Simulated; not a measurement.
Polarisability of the hassium ion Hs3+, [Rn] 5f14 6d4 7s1, at imaginary frequency. Method: non-relativistic Kohn-Sham, LDA (Slater exchange, VWN5 correlation), spin-unpolarised, spherical densities, point nucleus; relativity is left out, which matters for an element this heavy; computed with a radial shooting solver on a logarithmic mesh with Libxc functionals. Response by self-consistent Sternheimer equations with the Hartree and adiabatic LDA kernel.

| w (hartree) | alpha1(iw) (bohr^3) |
|---|---|
| 0.00266 | 22.90 |
| 0.0143 | 22.84 |
| 0.0360 | 22.51 |
| 0.0697 | 21.54 |
| 0.118 | 19.51 |
| 0.186 | 16.43 |
| 0.280 | 12.97 |
| 0.413 | 9.887 |
| 0.605 | 7.410 |
| 0.892 | 5.404 |
| 1.35 | 3.703 |
| 2.12 | 2.277 |
| 3.59 | 1.199 |
| 6.94 | 0.4941 |
| 17.5 | 0.1190 |

Static values: alpha1 = 22.90 bohr^3 (3.394 angstrom^3; uncoupled 38.73). C6 = 155.7, triple-dipole C9 = 2256 atomic units. One-pole (London) frequency 4 C6 / (3 alpha1^2) = 0.396 hartree, against 0.996 for minus the highest occupied eigenvalue. The dipole shielding factor is 0.972, as the force sum rule N/Z = 0.972 demands.

The run behind this took 0.91 s of wall time on one thread (processor not recorded).
